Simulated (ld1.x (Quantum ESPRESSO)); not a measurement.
**PBEsol TM dataset for radon (Rn), scalar-relativistic all-electron reference.**

Rn, norm-conserving Troullier–Martins (Kleinman–Bylander form), made with ld1.x (Quantum ESPRESSO) 7.5 (PBEsol, scalar-relativistic). Core [Xe] 4f14 5d10, reference 6s2 6p6. Waves: 6p (bound): rc 1.85 bohr; 6s (bound): rc 1.65 bohr. Local part: the s channel. Core correction: Bessel-smoothed model core, default radius (core density twice the valence density).

All-electron outer shells of the reference configuration (PBEsol, scalar-relativistic, ld1.x):

```tsv
shell	level (eV)	outermost node (bohr)	outermost maximum (bohr)
5p	-127.73	0.45	0.81
5d	-46.24	0.48	0.94
6s	-21.94	0.90	1.64
6p	-7.74	1.04	2.06
```

What the tests gave:

```
Cutoffs needed           : 35 Ry and 70 Ry (the cutoffs (Ry, on a coarse ladder) from which the occupation-weighted sum of valence levels, in a spherical-Bessel basis at the reference potential, stays within 10 and 1 mRy of its value at 400 Ry)
Ghost test               : no extra level below or beside the all-electron valence levels (p, s, d, f tested) (spherical-Bessel basis up to 400 Ry, 20 bohr box)
Largest excitation error : -195 meV (all-electron minus pseudo) for 6s2 6p2, out of 6 test configurations
```

Generation and tests took about 1.1 s on one core of a shared server CPU.
